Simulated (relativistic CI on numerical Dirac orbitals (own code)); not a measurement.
**Ions with 43 electrons, Bi XLI to No LX**

These numbers are calculated, not measured: Dirac-Coulomb-Breit CI, KLI orbitals optimised for each configuration, QED by a radiative potential, unscaled Slater integrals (own radial code, finite nucleus).

CI space (outside the closed core [Ar] 3d10): 4s2 4p6 4d7, 4s2 4p6 4d5 5s2, 4s2 4p5 4d8, 4s2 4p6 4d6 4f, 4s2 4p4 4d9, 4s2 4p6 4d6 5s, 4s 4p6 4d8. Levels of other configurations are missing.

Energies above each ion's lowest level, in eV. Levels are followed by their leading LS label, which can pass from one level to another where the coupling changes.

```tsv
Ion	4s2 4p6 4d7 4F_9/2	4s2 4p6 4d7 2P_3/2	4s2 4p6 4d7 2D_5/2	4s2 4p6 4d7 4F_7/2	4s2 4p6 4d7 4P_3/2
Bi XLI	0	5.2703	8.6155	30.349	34.608
At XLIII	0	5.4825	9.0284	34.727	39.157
Rn XLIV	0	5.5898	9.2346	37.081	41.598
Fr XLV	0	5.6979	9.4407	39.551	44.154
Ra XLVI	0	5.8067	9.6466	42.139	46.828
Ac XLVII	?	?	?	?	?
Th XLVIII	0	6.0265	10.058	47.689	52.551
Pa XLIX	0	6.1375	10.264	50.658	55.607
Cm LIV	0	6.7031	11.294	67.611	72.998
Bk LV	0	6.8183	11.5	71.453	76.928
Cf LVI	0	6.9341	11.706	75.456	81.02
Es LVII	0	7.0506	11.913	79.625	85.277
Fm LVIII	0	7.1677	12.12	83.963	89.705
Md LIX	0	7.2855	12.327	88.477	94.308
No LX	0	7.404	12.534	93.17	99.092
```

Question: Fill in the row of Ac XLVII.

Answer: 4s2 4p6 4d7 4F_9/2 0, 4s2 4p6 4d7 2P_3/2 5.9162, 4s2 4p6 4d7 2D_5/2 9.8525, 4s2 4p6 4d7 4F_7/2 44.851, 4s2 4p6 4d7 4P_3/2 49.626 (eV).

The lowest level keeps the configuration 4s2 4p6 4d7 and J = 9/2 throughout.

Between Z = 99 and 102 the energy of 4s2 4p6 4d7 2P_3/2 follows a local power law Z^1.6. For orientation: electrostatic splittings inside a shell grow about linearly with the screened charge, excitations that change n as its square, and fine structure as its fourth power; written in Z itself the exponents are larger, since the screened charge grows faster in proportion.

Time and hardware: 15 timed runs behind this took 0.39 to 0.6 s of wall time each (median 0.55 s), on one thread (processor not recorded).
